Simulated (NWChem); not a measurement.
System: AlAsH₆; SMILES of its parts [AlH3].[AsH3]

```xyz
8

Al     0.0000     0.0000    -1.8554
H     -0.0195     1.5909    -2.0318
H      1.3875    -0.7785    -2.0318
H     -1.3680    -0.8123    -2.0318
As     0.0000     0.0000     0.7768
H     -1.1494     0.6308     1.5265
H      1.1210     0.6800     1.5265
H      0.0284    -1.3108     1.5265
```
Atoms are numbered in this order, from 1.

Computed with NWChem. Medium grid unless said otherwise, to which SCAN and Minnesota functionals are sensitive. The geometry was optimised at PBE0/def2-SVP. Hybrids' shares of exact exchange are those that their runs print; pure functionals count as 0. The functionals differ in more than this share.

| row | share of exact exchange | orbital gap (eV) |
|---|---|---|
| PBE/def2-SVP | 0.00 | 5.61 |
| BP86/def2-SVP | 0.00 | 5.63 |
| B3LYP/def2-SVP | 0.20 | withheld |
| PW6B95/def2-SVP | 0.28 | 7.84 |
| M05-2X/def2-SVP | 0.56 | 9.83 |

Task: Fit a straight line of the last column on the one before it, predict the withheld value, and compare with the run.

Result: 
1. Means of the 4 shown rows: x = 0.210, y = 7.227. Slope Σ(x − x̄)(y − ȳ)/Σ(x − x̄)² = 1.629/0.2156 = 7.555; intercept 5.641.
2. The shown rows scatter about the line by 0.050 (root mean square); the largest residual is +0.08, at PW6B95/def2-SVP.
3. At x = 0.20 (B3LYP/def2-SVP; inside the shown range) the line gives 7.15.
4. The run gives 7.28, +0.13 from the line, 2.6 times the scatter.
